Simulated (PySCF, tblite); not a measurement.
Species: C4H8SSi2.
Cartesian coordinates in Å at the GFN2-xTB level; atoms count from 1:
```
atom  x, y, z in Å
C1    -3.3450    1.7219    0.6757
C2    -2.7867    0.8434    0.0745
Si3   -1.9212   -0.5058   -0.8468
C4    -0.0779   -0.3495   -0.5180
C5     0.4535    0.5793    0.2654
S6     2.1452    0.8336    0.6548
Si7    3.2152   -0.7101   -0.3954
H8    -3.8318    2.4920    1.2028
H9    -2.4082   -1.8050   -0.3629
H10   -2.1899   -0.3503   -2.2834
H11    0.5740   -1.0668   -1.0028
H12   -0.1607    1.3132    0.7657
H13    2.9915   -0.5513   -1.8279
H14    4.5863   -0.4286   -0.0098
H15    2.7514   -2.0080    0.0805
```

Level of theory: CAM-B3LYP/def2-SVPD in PySCF (dipole) on a GFN2-xTB geometry, gas phase.

Take the most abundant isotopes and a rigid rotor. The values belong to one conformer with, in the numbering `[CH:1]#[C:2][SiH2:3]/[CH:4]=[CH:5]/[S:6][SiH3:7]`, C2–Si3–C4–C5 1°, C4–C5–S6–Si7 -1°.

Give the principal moments of inertia and the rotational constants in cm⁻¹.

Ia = 152.44, Ib = 841.64, Ic = 982.31 u·Å²; 505379 MHz·u·Å²/I gives 3315, 600.5 and 514.5 MHz, that is A = 0.11058, B = 0.02003, C = 0.01716 cm⁻¹.

Classify the top.

A near-prolate asymmetric top. Ray's parameter κ = (2B − A − C)/(A − C) = -0.939; −1 is the prolate and +1 the oblate limit.

What does the inertial defect say?

Not planar: Δ = Ic − Ia − Ib = -11.77 u·Å². For a rigid frame Δ = −2 Σ m c², so Σ m c² = 5.88 u·Å² lies off the ab plane, practically all of it from hydrogen. The atom farthest from that plane is 1.22 Å away.

List the rotational levels J(Ka,Kc) to J = 5 (MHz).

Above 0(0,0):
J = 1: 1(0,1) 1115, 1(1,1) 3830, 1(1,0) 3916
J = 2: 2(0,2) 3343, 2(1,2) 5974, 2(1,1) 6232, 2(2,1) 14376, 2(2,0) 14378
J = 3: 3(0,3) 6680, 3(1,3) 9188, 3(1,2) 9704, 3(2,2) 17721, 3(2,1) 17731, 3(3,1) 31511, 3(3,0) 31511
J = 4: 4(0,4) 11119, 4(1,4) 13472, 4(1,3) 14332, 4(2,3) 22179, 4(2,2) 22209, 4(3,2) 35975, 4(3,1) 35975, 4(4,1) 55275, 4(4,0) 55275
J = 5: 5(0,5) 16654, 5(1,5) 18823, 5(1,4) 20112, 5(2,4) 27749, 5(2,3) 27819, 5(3,3) 41556, 5(3,2) 41557, 5(4,2) 60855, 5(4,1) 60855, 5(5,1) 85670, 5(5,0) 85670
The levels of one J sum to (2J + 1)J(J + 1)(A + B + C)/3.

Which lines would a microwave search look for?

The dipole components are |μa| = 0.35 D, |μb| = 0.75 D, |μc| = 0.00 D; the mirror of this Cs structure is the ab plane, so μc vanishes by symmetry and there are no c-type lines. Intensities carry the squares of the components, which stand as 0.22 : 1.00 (a : b). Some lines, for components of 0.1 D or more:

```tsv
type	branch	J(Ka,Kc)	MHz	lower level (cm⁻¹)
a	Q	3(1,2) ← 3(1,3)	516	0.306
b	R	3(0,3) ← 2(1,2)	706	0.199
a	R	2(1,2) ← 1(1,1)	2144	0.128
a	R	2(1,1) ← 1(1,0)	2316	0.131
b	Q	1(1,0) ← 1(0,1)	2801	0.037
a	R	3(1,3) ← 2(1,2)	3215	0.199
a	R	3(0,3) ← 2(0,2)	3337	0.112
a	R	3(2,1) ← 2(2,0)	3353	0.480
a	R	4(0,4) ← 3(0,3)	4440	0.223
a	R	4(1,3) ← 3(1,2)	4628	0.324
b	Q	3(2,2) ← 3(1,3)	8533	0.306
b	R	3(2,1) ← 2(1,2)	11757	0.199
b	R	4(2,3) ← 3(1,2)	12475	0.324
b	Q	4(3,2) ← 4(2,3)	13796	0.740
b	R	3(3,0) ← 2(2,1)	17135	0.480
b	R	4(3,2) ← 3(2,1)	18244	0.591
b	R	4(3,1) ← 3(2,2)	18254	0.591
```

Estimate the classical rotational partition function at 10 K, 100 K and 500 K.

Point group Cs, symmetry number σ = 1; q = (√π/σ)·√((kT/h)³/(ABC)), k/h = 20836.6 MHz/K: 5270 at 10 K, 167000 at 100 K, 1860000 at 500 K.

Its GFN2-xTB frequencies are all real (lowest 18 cm⁻¹). These are rigid-rotor constants of the computed structure; measured ground-state constants (B0) also hold zero-point vibration. A rigid rotor knows nothing of internal rotation, which can split or shift real lines.

Wall time with 15 atoms in the input: TDDFT CAM-B3LYP/def2-SVPD in PySCF, 97 s, on one thread of Arm Neoverse V1. The hosts were shared with other jobs.
